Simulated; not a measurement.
Values are calculated unless marked as measured or tabulated.
All-electron atom: Sm in [Kr] 4d10 4f6 5s2 5p5 6s2 5d1 (not the ground configuration).

Level of theory: Dirac Kohn-Sham, PBE, spin-unpolarised, spherical densities, finite nucleus; open shells are shared between the two j in proportion to 2j + 1; Fermi nuclear charge, rms radius 5.0819 fm (a radial shooting solver on a logarithmic mesh with Libxc functionals).

Energy parts (Ry):
part                       energy
total                 -20866.0022
kinetic                22621.8057
electron-nucleus      -51114.0298
Hartree                 8098.6578
exchange-correlation    -472.4358

Orbitals (lengths in bohr, moments of r in powers of bohr; <r^-3> diverges for s and p1/2; r(max) is where P^2 peaks):
| orbital | occ. | eigenvalue (Ry) | <r^-3> | r(max) |
|---|---|---|---|---|
| 1s1/2 | 2 | -3427.201 | - | 0.01449 |
| 2s1/2 | 2 | -559.9581 | - | 0.08231 |
| 2p1/2 | 2 | -530.8047 | - | 0.06237 |
| 2p3/2 | 4 | -486.4950 | 8888 | 0.06800 |
| 3s1/2 | 2 | -122.8307 | - | 0.2339 |
| 3p1/2 | 2 | -110.2779 | - | 0.2209 |
| 3p3/2 | 4 | -101.3052 | 1856 | 0.2329 |
| 3d3/2 | 4 | -79.52694 | 309.5 | 0.1857 |
| 3d5/2 | 6 | -77.57807 | 277.3 | 0.1891 |
| 4s1/2 | 2 | -24.56547 | - | 0.5398 |
| 4p1/2 | 2 | -19.75199 | - | 0.5457 |
| 4p3/2 | 4 | -17.78423 | 407.9 | 0.5713 |
| 4d3/2 | 4 | -9.86228 | 57.18 | 0.5830 |
| 4d5/2 | 6 | -9.51083 | 50.58 | 0.5914 |
| 5s1/2 | 2 | -3.34963 | - | 1.258 |
| 5p1/2 | 1.66667 | -2.04764 | - | 1.374 |
| 5p3/2 | 3.33333 | -1.78015 | 54.71 | 1.449 |
| 4f5/2 | 2.57143 | -0.39267 | 6.394 | 0.6108 |
| 4f7/2 | 3.42857 | -0.35212 | 6.161 | 0.6159 |
| 6s1/2 | 2 | -0.29496 | - | 3.518 |
| 5d3/2 | 0.4 | -0.20669 | 2.886 | 2.030 |
| 5d5/2 | 0.6 | -0.18962 | 2.458 | 2.080 |
| 6p1/2 | 0 | -0.11065 | - | 4.490 |
| 6p3/2 | 0 | -0.09436 | 3.327 | 4.755 |

The highest occupied level is 5d5/2 at -2.580 eV. The electron density at the nucleus is 5.332e+05 e/bohr^3.

Run time: the run behind this took 0.26 s on one thread (processor not recorded).
